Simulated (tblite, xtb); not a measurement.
H₄F₄Ga₂N₂, singlet, geometry from GFN2-xTB (such geometries of metal compounds can be far from the true shape). Base run: xtb 6.7.1 with GFN1-xTB.

Geometry (Å):
```xyz
12

Ga     1.3783    -0.0447    -0.0094
Ga    -1.3783     0.0447     0.0094
N      0.0465     1.4361    -0.0198
H      0.0602     2.0319    -0.8497
H      0.0721     2.0542     0.7934
F      2.2533    -0.0524     1.4852
F      2.2316    -0.0931    -1.5156
N     -0.0465    -1.4361     0.0198
H     -0.0721    -2.0542    -0.7934
H     -0.0602    -2.0319     0.8497
F     -2.2316     0.0931     1.5156
F     -2.2533     0.0524    -1.4852
```
Charge 0, spin multiplicity 1.
All else is at xtb's defaults.
Base energy -32.01321 Eh.

Programs used: tblite, xtb; a row that names a program was run with it.

The base run was repeated with changes; each row names its change, and settings that it needs were set with it.

```
change                                                     ΔE vs base (mEh)  HOMO-LUMO gap (eV)  G_solv (kcal/mol)  SCF cycles
---------------------------------------------------------  ----------------  ------------------  -----------------  ----------
base                                                                  0.000                5.65                  -           9
alpb = ether                                                        -27.666                5.64             -18.67           8
gbsa = water                                                        -21.902                5.59             -16.28           9
program = tblite; method = gfn1; option = (--etemp, 2000)             0.014                   -                  -           -
etemp = 3000                                                         -0.001                5.65                  -           9
program = tblite; method = gfn1                                       0.014                   -                  -           -
alpb = acetonitrile                                                 -26.399                5.60             -18.42           8
etemp = 1000                                                          0.000                5.65                  -           9
acc = 1000                                                            0.000                5.65                  -           6
```

ALPB and GBSA are two models with their own fitted parameters for each solvent, which aren't always the measured dielectric constant.
